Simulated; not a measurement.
Reactions of `C[Se][SiH3]`.

Gas-phase electronic energies from the program, PBE0-D4/def2-TZVP geometries. CCSD(T)/CBS is the MP2 limit (def2-TZVPP, def2-QZVPP) plus CCSD(T) − MP2 in def2-TZVPP, frozen cores. This one scheme is used for every species, atoms too. Functionals use def2-TZVPP. Open shells (•) are unrestricted, without spin–orbit coupling. Bonds to As, Se are less sure, by a few kJ/mol each and by 10 to 20 or more in all where they break to atoms, as the def2 sets lack core-valence functions. Scalar relativity is left out up to krypton. One conformer a species, not always the lowest.

```csv
reaction,MP2/CBS(def2) (eV),PBE0-D4 (eV),CCSD(T)/CBS(def2) (eV)
`C[Se][SiH3]` + `C=C(F)CF` → `FC[Se][SiH3]` + `C=C(C)F`,-0.08,-0.08,-0.07
`C[Se][SiH3]` + `CC=O` → `C[Se]C(C)=O` + SiH₄,0.60,0.57,0.60
`C[Se][SiH3]` + PH₃ → `C[Se]P` + SiH₄,0.40,0.38,0.40
`C[Se][SiH3]` + `C[Se]C(F)(F)F` → `C[Se][SiH2][Se]C` + `FC(F)F`,-1.36,-1.27,-1.27
`C[Se][SiH3]` → H• + `C[Se][SiH2]`•,4.01,3.83,4.09
`C[Se][SiH3]` + `NB(N)O` → `COB(N)N` + `[SiH3][SeH]`,0.57,0.47,0.49
`C[Se][SiH3]` → `[CH2]` (triplet) + `[SiH3][SeH]`,4.62,4.42,4.45
`C[Se][SiH3]` → `C[SeH]` + `[SiH2]`,3.33,3.20,3.08
`C[Se][SiH3]` + `[AsH3]` → `C[Se][AsH2]` + SiH₄,0.26,0.24,0.26
`C[Se][SiH3]` + `C[SiH2]OB(O)O` → `C[Se]B(O)O` + `C[SiH2]O[SiH3]`,0.26,0.38,0.30
```

Largest T1 diagnostic: 0.014, for `CC=O`.

Wall-clock times of runs on species here (3 to 13 atoms): PBE0-D4/def2-TZVPP single point (24 runs), 0.25 to 7 s each on 2 to 4 threads, plus one NVIDIA H100 GPU for 2 of the runs; PBE0-D4/def2-TZVP vibrational analysis (19 runs), 0.9 s to 6.1 min each on 2 to 4 threads. They ran on various AMD EPYC, Arm Neoverse and Intel Xeon processors (where recorded). Some hosts and some GPUs were shared, so the times are rough. The program was a development build.
